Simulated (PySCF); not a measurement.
Isomers of CH3BN2. All species are isolated molecules in the gas phase. One relaxed conformer stands for each flexible species; it need not be the lowest. Strings in code marks are SMILES.

Computed with r2SCAN-D4/def2-TZVP (PySCF). All candidates: neutral, multiplicity 1. Delta-SCF ions had no search for a lower state. Excitations are Tamm–Dancoff values on a coarser integration grid. The basis has no diffuse functions, so Rydberg states are missing or too high.

vertical ionisation energy (Delta-SCF): 10.13 eV
S1 excitation (TDA): 4.52 eV
HOMO–LUMO gap: 4.20 eV

Question: Which member has these values?
A. `[H]/N=B/N=C`
B. `N=C=BN`
C. `[H]/N=C\B=N`
D. `N#CBN`

Answer: C, `[H]/N=C\B=N`. The others give `N=C=BN`: 7.30 eV, 1.73 eV, 1.64 eV; `N#CBN`: 11.29 eV, 6.22 eV, 5.92 eV; `[H]/N=B/N=C`: 9.37 eV, 3.72 eV, 3.64 eV
